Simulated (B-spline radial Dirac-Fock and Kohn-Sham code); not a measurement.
Level of theory: multi-electron Dirac-Fock with separately optimised hole states, Breit and Lamb-shift corrections added in first order; an atomic code on a B-spline grid. Free neutral atoms.

Question: Order these X-ray lines by photon energy, lowest first.
A. Sb Kβ1
B. Tb Kβ3
C. Lr Lγ1
D. Pr Kα1
E. Ce Kβ3
F. Os Kα1

Answer: C (27907.7 eV), A (29721.6 eV), D (36023.8 eV), E (39164.7 eV), B (50226.6 eV), F (62995.0 eV).

Values without a named source are computed, but for edge energies of neutral atoms, which are taken from tables.
